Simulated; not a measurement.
System: BSiH3F, charge 0, doublet. BSiH3F (SMILES FB[SiH2], doublet).
B3LYP-D3(BJ)/def2-TZVP minimum from the program:
```xyz
6

B     -0.3778    -0.7293     0.3637
F      0.5103    -1.0435     1.3077
H     -1.3460    -1.4210     0.2516
Si    -0.0965     0.8242    -0.8032
H     -1.0709     1.1836    -1.8521
H      1.0638     1.7366    -0.7429
```
Charge 0, spin multiplicity 2.

Total energies in cc-pV(D+d)Z, 17 correlated electrons, 7 frozen orbitals. Radicals and triplets start from unrestricted determinants; spin-orbit coupling is neglected. Cores are frozen in correlated methods. No relativity.

```json
[
 {"method": "HF", "program": "unnamed code", "energy (Eh)": "-414.80491", "minus CCSDT(Q) (mEh)": "400.96"},
 {"method": "MP2", "program": "unnamed code", "energy (Eh)": "-415.15978", "minus CCSDT(Q) (mEh)": "46.08"},
 {"method": "CCSD", "program": "unnamed code", "energy (Eh)": "-415.19513", "minus CCSDT(Q) (mEh)": "10.73"},
 {"method": "CCSD(T)", "program": "unnamed code", "energy (Eh)": "-415.20403", "minus CCSDT(Q) (mEh)": "1.83"},
 {"method": "CCSDT(Q)", "program": "unnamed code", "energy (Eh)": "-415.20586", "minus CCSDT(Q) (mEh)": "0.00"}
]
```

Rough core times of the program's runs on a shared machine: CCSD(T) under 20 s, CCSDT(Q) 6 min.
